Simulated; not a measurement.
## Nudged elastic band run: CH8Si2Sn

Input file:

```yaml
crystal:
  periodic: [false, false, false]
  atoms:
    - { symbol: Si, position_ang: [-2.09886, 1.197619, 0.542788] }
    - { symbol: Sn, position_ang: [0.249957, 0.855016, -0.462446] }
    - { symbol: C, position_ang: [1.34429, -0.853562, 0.600799] }
    - { symbol: Si, position_ang: [1.198327, -1.365424, -1.193493] }
    - { symbol: H, position_ang: [-2.952526, 1.999286, -0.382347] }
    - { symbol: H, position_ang: [-2.026449, 1.901639, 1.857382] }
    - { symbol: H, position_ang: [-2.724574, -0.142861, 0.740003] }
    - { symbol: H, position_ang: [1.291208, 2.223359, -0.456117] }
    - { symbol: H, position_ang: [0.748418, -1.400613, 1.342393] }
    - { symbol: H, position_ang: [2.337105, -0.589505, 0.986396] }
    - { symbol: H, position_ang: [0.271764, -2.481812, -1.525126] }
    - { symbol: H, position_ang: [2.438239, -1.398442, -2.016132] }
basis:
  gaussian: { orbitals: def2-SVP }
hamiltonian:
  xc: b3lyp
neb:
  order_check: false
  images: 7
  f_tol: 0.05
  max_iterations: 34
  final_atoms:
    - { symbol: Si, position_ang: [-2.055264, 1.23418917, 0.59980839] }
    - { symbol: Sn, position_ang: [0.35226274, 0.91197825, -0.26345088] }
    - { symbol: C, position_ang: [1.22026452, -1.05721729, 0.52443938] }
    - { symbol: Si, position_ang: [1.21457805, -1.19987246, -1.34124124] }
    - { symbol: H, position_ang: [-2.78444374, -0.05965584, 0.44837101] }
    - { symbol: H, position_ang: [-2.76484736, 2.28500904, -0.1876618] }
    - { symbol: H, position_ang: [-2.05846092, 1.63124074, 2.03932058] }
    - { symbol: H, position_ang: [1.4739931, 2.16161048, 0.10508795] }
    - { symbol: H, position_ang: [0.51629675, -1.68095603, 1.09050011] }
    - { symbol: H, position_ang: [2.18674604, -0.9607739, 1.03576113] }
    - { symbol: H, position_ang: [0.25163032, -2.14611247, -1.96833192] }
    - { symbol: H, position_ang: [2.5241435, -1.17473969, -2.0485027] }
  initial_path:
    images:
      - { positions_ang: [[-2.09886, 1.197619, 0.542788], [0.249957, 0.855016, -0.462446], [1.34429, -0.853562, 0.600799], [1.198327, -1.365424, -1.193493], [-2.952526, 1.999286, -0.382347], [-2.026449, 1.901639, 1.857382], [-2.724574, -0.142861, 0.740003], [1.291208, 2.223359, -0.456117], [0.748418, -1.400613, 1.342393], [2.337105, -0.589505, 0.986396], [0.271764, -2.481812, -1.525126], [2.438239, -1.398442, -2.016132]] }
      - { positions_ang: [[-2.05894875, 1.16470965, 0.53971956], [0.2824296, 0.88311467, -0.42380397], [1.31224946, -0.84107121, 0.57239765], [1.18084073, -1.35504177, -1.20321914], [-2.93687498, 1.80859924, -0.45193268], [-2.05786649, 1.97937886, 1.74592261], [-2.61899869, -0.14913495, 0.85222712], [1.35851504, 2.23568875, -0.33459012], [0.70687655, -1.38604094, 1.31881913], [2.32966383, -0.61594254, 0.94852881], [0.1744444, -2.41056051, -1.51332697], [2.40456827, -1.36899926, -2.01664199]] }
      - { positions_ang: [[-2.0190375, 1.13180031, 0.53665113], [0.3149022, 0.91121334, -0.38516195], [1.28020893, -0.82858042, 0.5439963], [1.16335446, -1.34465954, -1.21294529], [-2.92122395, 1.61791248, -0.52151835], [-2.08928398, 2.05711873, 1.63446323], [-2.51342337, -0.1554089, 0.96445124], [1.42582209, 2.24801849, -0.21306324], [0.66533511, -1.37146888, 1.29524526], [2.32222266, -0.64238007, 0.91066162], [0.0771248, -2.33930901, -1.50152794], [2.37089754, -1.33955651, -2.01715199]] }
      - { positions_ang: [[-1.97912625, 1.09889096, 0.53358269], [0.3473748, 0.93931201, -0.34651992], [1.24816839, -0.81608963, 0.51559494], [1.14586819, -1.33427731, -1.22267143], [-2.90557293, 1.42722572, -0.59110403], [-2.12070146, 2.13485859, 1.52300384], [-2.40784806, -0.16168285, 1.07667536], [1.49312913, 2.26034824, -0.09153636], [0.62379366, -1.35689682, 1.27167138], [2.31478149, -0.66881761, 0.87279442], [-0.0201948, -2.26805752, -1.48972891], [2.33722682, -1.31011377, -2.01766198]] }
      - { positions_ang: [[-1.939215, 1.06598162, 0.53051425], [0.3798474, 0.96741068, -0.3078779], [1.21612786, -0.80359884, 0.48719359], [1.12838192, -1.32389508, -1.23239757], [-2.8899219, 1.23653896, -0.66068971], [-2.15211895, 2.21259845, 1.41154446], [-2.30227274, -0.1679568, 1.18889948], [1.56043618, 2.27267798, 0.02999051], [0.58225222, -1.34232476, 1.24809751], [2.30734033, -0.69525515, 0.83492723], [-0.1175144, -2.19680603, -1.47792988], [2.30355609, -1.28067103, -2.01817197]] }
      - { positions_ang: [[-1.96822725, 1.10803351, 0.54783779], [0.37295123, 0.95355257, -0.29677114], [1.21716202, -0.86700345, 0.49650504], [1.14993095, -1.29288943, -1.25960849], [-2.86355236, 0.91249026, -0.38342453], [-2.30530105, 2.2307011, 1.01174289], [-2.24131979, 0.28184258, 1.40150475], [1.53882541, 2.24491111, 0.04876487], [0.56576335, -1.42698258, 1.20869816], [2.27719175, -0.76163483, 0.88513571], [-0.02522822, -2.18413264, -1.60053039], [2.35870294, -1.25418819, -2.02575465]] }
      - { positions_ang: [[-1.9972395, 1.15008539, 0.56516132], [0.36605507, 0.93969446, -0.28566439], [1.21819619, -0.93040806, 0.50581649], [1.17147999, -1.26188377, -1.28681941], [-2.83718282, 0.58844156, -0.10615935], [-2.45848316, 2.24880375, 0.61194133], [-2.18036683, 0.73164197, 1.61411003], [1.51721464, 2.21714423, 0.06753923], [0.54927449, -1.51164039, 1.16929881], [2.24704318, -0.82801452, 0.93534418], [0.06705796, -2.17145925, -1.7231309], [2.41384979, -1.22770536, -2.03333734]] }
      - { positions_ang: [[-2.02625175, 1.19213728, 0.58248486], [0.3591589, 0.92583635, -0.27455764], [1.21923035, -0.99381268, 0.51512793], [1.19302902, -1.23087811, -1.31403032], [-2.81081328, 0.26439286, 0.17110583], [-2.61166526, 2.26690639, 0.21213977], [-2.11941387, 1.18144135, 1.8267153], [1.49560387, 2.18937736, 0.08631359], [0.53278562, -1.59629821, 1.12989946], [2.21689461, -0.89439421, 0.98555265], [0.15934414, -2.15878586, -1.84573141], [2.46899665, -1.20122253, -2.04092002]] }
      - { positions_ang: [[-2.055264, 1.23418917, 0.59980839], [0.35226274, 0.91197825, -0.26345088], [1.22026452, -1.05721729, 0.52443938], [1.21457805, -1.19987246, -1.34124124], [-2.78444374, -0.05965584, 0.44837101], [-2.76484736, 2.28500904, -0.1876618], [-2.05846092, 1.63124074, 2.03932058], [1.4739931, 2.16161048, 0.10508795], [0.51629675, -1.68095603, 1.09050011], [2.18674604, -0.9607739, 1.03576113], [0.25163032, -2.14611247, -1.96833192], [2.5241435, -1.17473969, -2.0485027]] }
```

Command:

```bash
$ dft run input.yaml --threads 2 --pin off --max-ram 3072MiB --backend cpu --events-out ev --progress --plain --runs-dir out
```

Output, in part (warnings, iteration lines, the closing report on the highest movable image, with atoms numbered from 0):

```
NEB end point (image 0): max|allowed force component| = 6.969e-3 eV/Å (the criterion of neb.relax_end_points is 1.000e-2)
NEB end point (image 8): max|allowed force component| = 1.294e-2 eV/Å (the criterion of neb.relax_end_points is 1.000e-2)
NEB iter   1: max|band force component| = 1.278e1 eV/Å  barrier→ = 4.5982 eV  barrier← = 4.5981 eV  Δτ_max = 0.1985 Å  (232 SCF iters)
NEB iter   2: max|band force component| = 4.745e0 eV/Å  barrier→ = 1.0093 eV  barrier← = 1.0092 eV  Δτ_max = 0.1973 Å  (199 SCF iters)
NEB iter   3: max|band force component| = 1.921e0 eV/Å  barrier→ = 0.2628 eV  barrier← = 0.2627 eV  Δτ_max = 0.2000 Å  (191 SCF iters)
NEB iter   4: max|band force component| = 4.982e-1 eV/Å  barrier→ = 0.0902 eV  barrier← = 0.0901 eV  CI = image 4  Δτ_max = 0.1867 Å  (191 SCF iters)
NEB iter   5: max|band force component| = 2.373e-1 eV/Å  barrier→ = 0.0434 eV  barrier← = 0.0433 eV  CI = image 4  Δτ_max = 0.0891 Å  (181 SCF iters)
NEB iter   6: max|band force component| = 1.260e-1 eV/Å  barrier→ = 0.0353 eV  barrier← = 0.0352 eV  CI = image 4  Δτ_max = 0.1150 Å  (174 SCF iters)
NEB iter   7: max|band force component| = 8.835e-2 eV/Å  barrier→ = 0.0265 eV  barrier← = 0.0264 eV  CI = image 4  Δτ_max = 0.1154 Å  (178 SCF iters)
NEB iter   8: max|band force component| = 5.147e-1 eV/Å  barrier→ = 0.0235 eV  barrier← = 0.0234 eV  CI = image 5  Δτ_max = 0.0577 Å  (176 SCF iters)
NEB iter   9: max|band force component| = 2.660e-1 eV/Å  barrier→ = 0.0228 eV  barrier← = 0.0227 eV  CI = image 4  Δτ_max = 0.0633 Å  (176 SCF iters)
NEB iter  10: max|band force component| = 7.646e-2 eV/Å  barrier→ = 0.0222 eV  barrier← = 0.0220 eV  CI = image 4  Δτ_max = 0.0220 Å  (172 SCF iters)
NEB iter  11: max|band force component| = 5.710e-2 eV/Å  barrier→ = 0.0218 eV  barrier← = 0.0217 eV  CI = image 4  Δτ_max = 0.0302 Å  (160 SCF iters)
NEB iter  12: max|band force component| = 2.523e-2 eV/Å  barrier→ = 0.0218 eV  barrier← = 0.0216 eV  CI = image 4  Δτ_max = 0.0000 Å  (352 SCF iters)
Total energy: -22749.99154614 eV, -836.0467688226 hartree
Atom 0 at    -2.094467     1.220760     0.604322 Å, force     0.009257     0.003478     0.015571 eV/Å
Atom 1 at     0.306504     0.871780    -0.285004 Å, force    -0.000961     0.003565    -0.006644 eV/Å
Atom 2 at     1.291112    -1.021589     0.531477 Å, force     0.013930     0.015772    -0.018042 eV/Å
Atom 3 at     1.212044    -1.236699    -1.329680 Å, force    -0.003850    -0.009918     0.007614 eV/Å
Atom 4 at    -3.097239     1.029629    -0.482249 Å, force    -0.005216    -0.001493    -0.012031 eV/Å
Atom 5 at    -2.221832     2.609690     1.135036 Å, force    -0.001401     0.005523     0.004184 eV/Å
Atom 6 at    -2.385937     0.251166     1.700418 Å, force    -0.000167    -0.006748    -0.001835 eV/Å
Atom 7 at     1.389046     2.181844    -0.027280 Å, force    -0.000985     0.001647    -0.001310 eV/Å
Atom 8 at     0.649798    -1.653764     1.158321 Å, force    -0.008476    -0.009625    -0.001871 eV/Å
Atom 9 at     2.275523    -0.855952     0.987212 Å, force     0.001613    -0.000206     0.013440 eV/Å
Atom 10 at     0.262326    -2.249868    -1.865645 Å, force     0.003432    -0.000948    -0.002681 eV/Å
Atom 11 at     2.490020    -1.202295    -2.092828 Å, force    -0.007176    -0.001047     0.003605 eV/Å
Dipole moment:    -0.029231    -0.058803     0.011978 e Å
```

It converged. A vibrational analysis at the climbing image gives one clearly imaginary mode, 76i cm⁻¹: a first-order saddle point.

Final band (atoms are numbered from 1 in the order of the input):

```
image  path coordinate (Å)  energy (kJ/mol)  dihedral H6–Si1–Sn2–Si4 (°)
    0                 0.00              0.0                          126
    1                 0.51              0.2                          139
    2                 1.01              0.9                          153
    3                 1.52              1.6                          167
    4                 2.02              2.1                         -180
    5                 2.66              2.0                         -164
    6                 3.29              1.3                         -147
    7                 3.92              0.5                         -131
    8                 4.56              0.0                         -115
```

Run time: 6.5 min on 2 threads of Intel(R) Xeon(R) Platinum 8259CL CPU @ 2.50GHz (Skylake/Cascade Lake), on a shared host, peak memory 0.33 GiB.
